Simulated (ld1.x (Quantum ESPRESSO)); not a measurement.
# Es, TM: configuration errors across variants

ld1.x (Quantum ESPRESSO) 7.5 input, shortened:

```
&input
   title='Es', zed=99., rel=1, dft='PBE', iswitch=3,
   config='[Rn] 5f11 6d0 7s2 7p0'
 /
 &inputp
   pseudotype=2, tm=.true., lloc=-1, rcloc=1.95,
   nlcc=.false.
 /
4
6S  1  0   2.00   0.00  1.65  1.65  0.0
6P  2  1   6.00   0.00  1.90  1.90  0.0
6D  3  2   0.00   0.00  2.50  2.50  0.0
5F  4  3  11.00   0.00  1.05  1.05  0.0
 &test
   configts(1)='5f11 6s2 6p6 6d0 7s2 7p0'
 /
```

Occupied shells without a wave of their own: 7s. They enter only through the test configuration that unscreens the potential.

All-electron excitation energies from the reference (eV): (1) 5f11 6s2 6p6 6d0 7s1 7p0 6.663; (2) 5f11 6s2 6p6 6d0 7s0 7p0 19.143; (3) 5f10 6s2 6p6 6d0 7s0 7p0 45.491; (4) 5f11 6s2 6p6 6d1 7s0 7p0 9.846; (5) 5f10 6s2 6p6 6d0 7s2 7p0 10.600; (6) 5f11 6s2 6p6 6d0 7s0 7p1 11.068; (7) 5f9 6s2 6p6 6d0 7s0 7p0 87.487.

For the base: The 7s level has no wave, so the channel is fitted at the deeper level alone: the likely source of the large errors.

On the changes marked as counting shells twice: ld1.x takes every shell without a wave as core, so the model core holds the marked electrons as well and exchange and correlation see them twice. This cancels in the reference configuration, but the file is broken for other ones, and its errors say nothing about a proper core correction.

2 further variants failed, have other tests or too few solved ones, and are left out.

Errors AE − PS in meV (a dash: test not solved or not reliable):

| change | (1) | (2) | (3) | (4) | (5) | (6) | (7) | bound ghosts |
| --- | --- | --- | --- | --- | --- | --- | --- | --- |
| base | +154 | +402 | +630 | +283 | +5.5 | +346 | +765 | none |
| core correction a·sin(br)/r model core inside 1.08 bohr (7s counted twice) | +37 | -61 | +20 | +107 | – | +232 | +0.8 | none |
| wave 5f (bound): rc 1.05 bohr becomes 5f (bound): rc 1.02 bohr | +154 | +402 | +630 | +283 | +5.8 | +346 | +765 | none |
| wave 6s (bound): rc 1.65 bohr becomes 6s (bound): rc 1.34 bohr | +177 | +464 | +732 | +328 | -5.9 | +397 | +899 | none |
| wave 6p (bound): rc 1.90 bohr becomes 6p (bound): rc 1.94 bohr | +154 | +402 | +634 | +283 | +9.0 | +348 | +787 | none |

Task: Give the same row for: local potential the s channel.

Result: -363, -953, -1436, -685, +102, -752, -1977; bound ghosts: none.

Run times: 6 timed runs behind this needed 2.6 to 2.7 s of wall time each (median 2.7 s), on one thread (processor not recorded).
